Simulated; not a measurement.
`CSC(O)[SiH3]`, relaxed with RKS PBE-D4/def2-SVP from a rough embedded geometry. The force threshold is 0.03 eV/Å; the program also tests the step.

Total charge 0; spin multiplicity 1.

Start:

```xyz
13

C     1.454    0.116   -1.897
S    -0.212    0.598   -1.270
C    -0.031    0.009    0.455
O     0.386   -1.439    0.430
Si   -1.672    0.316    1.347
H     1.553   -0.898   -1.933
H     2.191    0.602   -1.264
H     1.510    0.547   -2.900
H     0.720    0.579    0.887
H     0.468   -1.682    1.327
H    -1.551   -0.171    2.706
H    -2.838   -0.412    0.692
H    -1.978    1.833    1.418
```

Task: By how much does the energy fall, and how many steps does the optimiser take? (An estimate is asked.)

Result: the program gave: 0.51 eV, in 8 steps, 1 of them rejected.

Task: Which bonds change most? (Estimate.)

Result: the program gave: C1–H6 from 1.020 to 1.107 Å; C3–H9 from 1.037 to 1.119 Å; C3–O4 from 1.508 to 1.432 Å; Si5–H11 from 1.449 to 1.506 Å.

Task: Give the relaxed structure. (Estimate.)

Result: The calculation gave: 
```xyz
13

C     1.460    0.201   -1.891
S    -0.244    0.480   -1.304
C    -0.068   -0.072    0.411
O     0.173   -1.483    0.446
Si   -1.693    0.351    1.354
H     1.765   -0.833   -1.642
H     2.169    0.930   -1.449
H     1.452    0.323   -2.991
H     0.784    0.491    0.866
H     0.529   -1.689    1.333
H    -1.594   -0.310    2.704
H    -2.863   -0.223    0.611
H    -1.869    1.833    1.550
```
